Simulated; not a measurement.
Results of a calculation; reference values are marked as such.
Br XIII, 23 electrons, occupied as [Ne] 3s1 3p6 3d6 (not the ground configuration). Code: a radial shooting solver on a logarithmic mesh with Libxc functionals. Model: scalar-relativistic Kohn-Sham, PBE, spin-polarised, spherical densities, finite nucleus; open shells are filled with parallel spins first; Fermi nuclear charge, rms radius 4.1629 fm.

Normalised radial functions P(r) = r R(r), r in bohr:

r	3s down	3p down	3d up
0.001611	0.0934	0.0017	0.0000
0.002015	0.1143	0.0026	0.0000
0.002521	0.1393	0.0039	0.0000
0.003179	0.1702	0.0060	0.0000
0.003977	0.2052	0.0090	0.0001
0.004976	0.2454	0.0136	0.0001
0.006225	0.2907	0.0205	0.0002
0.007788	0.3400	0.0307	0.0004
0.009822	0.3928	0.0464	0.0008
0.01229	0.4416	0.0686	0.0014
0.01537	0.4820	0.1006	0.0027
0.01923	0.5048	0.1456	0.0050
0.02406	0.4982	0.2074	0.0091
0.03035	0.4449	0.2927	0.0170
0.03796	0.3339	0.3972	0.0304
0.0475	0.1541	0.5206	0.0535
0.05942	-0.0922	0.6524	0.0920
0.07434	-0.3813	0.7701	0.1539
0.09375	-0.6686	0.8378	0.2533
0.1173	-0.8473	0.8000	0.3932
0.1467	-0.8297	0.6106	0.5819
0.1836	-0.5440	0.2433	0.8137
0.2297	0.0016	-0.2745	1.0646
0.2873	0.6814	-0.8432	1.2892
0.3624	1.2911	-1.3196	1.4284
0.4533	1.5635	-1.5157	1.4130
0.5672	1.4396	-1.3918	1.2307
0.7096	1.0317	-1.0279	0.9214
0.8877	0.5674	-0.5992	0.5742
1.119	0.2219	-0.2562	0.2776
1.401	0.0616	-0.0799	0.1029
1.752	0.0108	-0.0163	0.0265

3s down (empty): eigenvalue -531.33 eV, 2 radial nodes at r = 0.0550, 0.230 bohr, <r> = 0.523 bohr, 90 % of the charge inside 0.769 bohr. 3p down: eigenvalue -465.83 eV, 1 radial node at r = 0.205 bohr, <r> = 0.524 bohr, 90 % of the charge inside 0.787 bohr. 3d up: eigenvalue -371.34 eV, 0 radial nodes, <r> = 0.496 bohr, 90 % of the charge inside 0.781 bohr.

Time and hardware: the calculation behind this needed 0.19 s of wall time on one thread (processor not recorded).
